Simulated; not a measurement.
Values are calculated unless marked as measured or tabulated.
Neutral erbium, configuration [Kr] 4d10 4f12 5s2 5p5 6s2 7s1 (not the ground configuration).

Level of theory: Dirac Kohn-Sham, SOGGA, spin-unpolarised, spherical densities, finite nucleus; open shells fill j = l - 1/2 first; Fermi nuclear charge, rms radius 5.2516 fm (a radial shooting solver on a logarithmic mesh with Libxc functionals).

Energy parts (eV):
part                      energy
total                 -356269.52
kinetic                393126.59
electron-nucleus      -881072.56
Hartree                139136.86
exchange-correlation    -7460.41

Orbitals (lengths in bohr, moments of r in powers of bohr; <r^-3> diverges for s and p1/2; r(max) is where P^2 peaks; r(90%) holds 90 % of the orbital's charge):
[
 {"orbital": "1s1/2", "occ.": "2", "eigenvalue (eV)": "-57279.72", "<r^2>": "0.0005683", "<r^-3>": "-", "r(max)": "0.01286", "r(90%)": "0.0369"},
 {"orbital": "2s1/2", "occ.": "2", "eigenvalue (eV)": "-9624.762", "<r^2>": "0.008781", "<r^-3>": "-", "r(max)": "0.07344", "r(90%)": "0.134"},
 {"orbital": "2p1/2", "occ.": "2", "eigenvalue (eV)": "-9170.004", "<r^2>": "0.006331", "<r^-3>": "-", "r(max)": "0.05513", "r(90%)": "0.118"},
 {"orbital": "2p3/2", "occ.": "4", "eigenvalue (eV)": "-8253.668", "<r^2>": "0.007550", "<r^-3>": "12190", "r(max)": "0.06135", "r(90%)": "0.128"},
 {"orbital": "3s1/2", "occ.": "2", "eigenvalue (eV)": "-2162.295", "<r^2>": "0.05799", "<r^-3>": "-", "r(max)": "0.2075", "r(90%)": "0.331"},
 {"orbital": "3p1/2", "occ.": "2", "eigenvalue (eV)": "-1962.335", "<r^2>": "0.05365", "<r^-3>": "-", "r(max)": "0.1950", "r(90%)": "0.323"},
 {"orbital": "3p3/2", "occ.": "4", "eigenvalue (eV)": "-1769.894", "<r^2>": "0.06049", "<r^-3>": "2657", "r(max)": "0.2080", "r(90%)": "0.342"},
 {"orbital": "3d3/2", "occ.": "4", "eigenvalue (eV)": "-1427.105", "<r^2>": "0.04764", "<r^-3>": "452.4", "r(max)": "0.1642", "r(90%)": "0.314"},
 {"orbital": "3d5/2", "occ.": "6", "eigenvalue (eV)": "-1385.028", "<r^2>": "0.04954", "<r^-3>": "395.5", "r(max)": "0.1678", "r(90%)": "0.319"},
 {"orbital": "4s1/2", "occ.": "2", "eigenvalue (eV)": "-432.8206", "<r^2>": "0.2921", "<r^-3>": "-", "r(max)": "0.4745", "r(90%)": "0.731"},
 {"orbital": "4p1/2", "occ.": "2", "eigenvalue (eV)": "-352.8917", "<r^2>": "0.3051", "<r^-3>": "-", "r(max)": "0.4766", "r(90%)": "0.754"},
 {"orbital": "4p3/2", "occ.": "4", "eigenvalue (eV)": "-309.5802", "<r^2>": "0.3433", "<r^-3>": "598.0", "r(max)": "0.5044", "r(90%)": "0.800"},
 {"orbital": "4d3/2", "occ.": "4", "eigenvalue (eV)": "-177.8852", "<r^2>": "0.3882", "<r^-3>": "87.09", "r(max)": "0.5071", "r(90%)": "0.870"},
 {"orbital": "4d5/2", "occ.": "6", "eigenvalue (eV)": "-170.0214", "<r^2>": "0.4034", "<r^-3>": "74.77", "r(max)": "0.5162", "r(90%)": "0.887"},
 {"orbital": "4f5/2", "occ.": "6", "eigenvalue (eV)": "-11.9872", "<r^2>": "0.8566", "<r^-3>": "10.98", "r(max)": "0.5071", "r(90%)": "1.39"},
 {"orbital": "4f7/2", "occ.": "6", "eigenvalue (eV)": "-10.8923", "<r^2>": "0.8994", "<r^-3>": "10.47", "r(max)": "0.5126", "r(90%)": "1.42"},
 {"orbital": "5s1/2", "occ.": "2", "eigenvalue (eV)": "-60.0597", "<r^2>": "1.741", "<r^-3>": "-", "r(max)": "1.111", "r(90%)": "1.79"},
 {"orbital": "5p1/2", "occ.": "2", "eigenvalue (eV)": "-38.1914", "<r^2>": "2.209", "<r^-3>": "-", "r(max)": "1.210", "r(90%)": "2.05"},
 {"orbital": "5p3/2", "occ.": "3", "eigenvalue (eV)": "-32.5863", "<r^2>": "2.552", "<r^-3>": "76.01", "r(max)": "1.294", "r(90%)": "2.20"},
 {"orbital": "6s1/2", "occ.": "2", "eigenvalue (eV)": "-7.4330", "<r^2>": "13.27", "<r^-3>": "-", "r(max)": "3.021", "r(90%)": "4.98"},
 {"orbital": "6p1/2", "occ.": "0", "eigenvalue (eV)": "-3.7535", "<r^2>": "22.00", "<r^-3>": "-", "r(max)": "3.666", "r(90%)": "6.57"},
 {"orbital": "6p3/2", "occ.": "0", "eigenvalue (eV)": "-3.2643", "<r^2>": "25.84", "<r^-3>": "6.679", "r(max)": "3.905", "r(90%)": "7.16"},
 {"orbital": "7s1/2", "occ.": "1", "eigenvalue (eV)": "-1.3451", "<r^2>": "96.58", "<r^-3>": "-", "r(max)": "8.764", "r(90%)": "13.1"}
]

The highest occupied level is 7s1/2 at -1.345 eV. The configuration is held as typed, so some empty levels lie below it. Summed over all electrons, <r^2> = 156.8 bohr^2, which gives a Langevin (diamagnetic) susceptibility term of -124 x 10^-6 cm^3/mol. The electron density at the nucleus is 8.716e+05 e/bohr^3.

Run time: the run behind this needed 0.26 s (wall time) on one thread (processor not recorded).
